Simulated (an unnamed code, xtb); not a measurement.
PBE against B3LYP (VWN5) for Ge(OH)4 (SMILES [OH][Ge]([OH])([OH])[OH]), multiplicity 1. Each level is taken at its own relaxed geometries (xtb for GFN2-xTB; the unnamed code for the rest; where no basis is named, def2-TZVP; DFT functionals carry a dispersion term only where D3 is named).

The structure compared is the lowest at B3LYP (VWN5) among those that both levels reach and that pass the checks made (modes over 15 cm⁻¹, clear bonding, no singlet with degenerate open orbitals and, where defined, T1 under 0.022 for singlets or 0.03 for open shells and <S²> within 0.1 of the pure value). Its geometry at B3LYP (VWN5):

```xyz
9

O      0.4913     1.4050    -0.9524
Ge    -0.0001     0.0003     0.0001
O     -1.1764     0.2963     1.2848
O     -0.7774    -1.1121    -1.1313
O      1.4620    -0.5879     0.7992
H     -0.0911     1.5593    -1.7048
H     -0.7561     0.5446     2.1160
H     -1.4098    -1.6950    -0.6959
H      2.2574    -0.4106     0.2844
```
Charge 0, spin multiplicity 1.

```csv
quantity,GFN2-xTB,PBE,B3LYP (VWN5),PBE − B3LYP (VWN5)
mean O–Ge bond (Å),1.721,1.782,1.767,+0.015
mean O–H bond (Å),0.955,0.973,0.964,+0.009
highest mode (cm⁻¹),3658,3720,3826,-106
harmonic zero-point energy (kcal/mol),31.89,33.47,34.36,-0.89
```

The ab initio and DFT runs are restricted. Only some starts were tried; other isomers or loose complexes may lie lower. Modes are matched by rank, not by symmetry. 

B3LYP (VWN5) is itself an approximate functional, so these are differences between two approximations. Differences are taken before rounding.
Bonds are judged by distance (1.2 times the sum of covalent radii, 1.32 for bridging hydrogen, 1.5 where pieces are held stiffly; atoms across a flat four-ring of two O, N, S or halogen bridges, and doubly bridged s-block atoms, are not joined).
